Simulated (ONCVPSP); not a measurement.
**Rn (Z = 86): excitation energies, all-electron against ONCV**

ONCVPSP 4.0.1 input, shortened (lines: element, Z, core and valence counts, functional; n l f; lmax; l rc ep ncon nbas qcut; lloc lpopt rc5 dvloc0; l nproj debl; icmod fcfact rcfact), PBE, scalar-relativistic:

```
  Rn 86.00   10    5        4      upf
    1    0    2.00
    2    0    2.00
    2    1    6.00
    3    0    2.00
    3    1    6.00
    3    2   10.00
    4    0    2.00
    4    1    6.00
    4    2   10.00
    4    3   14.00
    5    0    2.00
    5    1    6.00
    5    2   10.00
    6    0    2.00
    6    1    5.50
    2
    0    1.40    0.00    3    6    8.50
    1    1.55    0.00    4    7    9.30
    2    1.55    0.00    4    8    8.70
    4    5    0.90    0.00
    0    2    3.40
    1    2    3.00
    2    2    1.90
    3    3.50    1.55
```

Energies are relative to the spin-unpolarised reference configuration 5s2 5p6 5d10 6s2 6p5.5; without spin polarisation the order of configurations can differ from experiment.

Task: Give the all-electron excitation energy and the error of the potential for: 5s2 5p6 5d10 6s2 6p6; 5s2 5p6 5d10 6s2 6p5; 5s2 5p6 5d10 6s2 6p4; 5s2 5p6 5d10 6s2 6p2.

Result:

```json
{"valence configuration": "5s2 5p6 5d10 6s2 6p6", "charge": "0", "ΔE all-electron (eV)": "-4.846", "error AE − PS (meV)": "+2.3"}
{"valence configuration": "5s2 5p6 5d10 6s2 6p5", "charge": "+1", "ΔE all-electron (eV)": "6.904", "error AE − PS (meV)": "-3.4"}
{"valence configuration": "5s2 5p6 5d10 6s2 6p4", "charge": "+2", "ΔE all-electron (eV)": "27.287", "error AE − PS (meV)": "-14"}
{"valence configuration": "5s2 5p6 5d10 6s2 6p2", "charge": "+4", "ΔE all-electron (eV)": "96.581", "error AE − PS (meV)": "-55"}
```

Levels in the configuration 5s2 5p6 5d10 6s2 6p5:

```
level  all-electron (eV)  pseudo (eV)
   5s           -211.063     -211.069
   5p           -137.189     -137.191
   5d            -55.636      -55.635
   6s            -30.782      -30.781
   6p            -15.946      -15.945
```

Note: no bound ghost flagged; GHOST(+) flagged for s at 29.2 eV.

Time and hardware: the ONCVPSP run behind this took 3.5 s of wall time on one thread (processor not recorded).
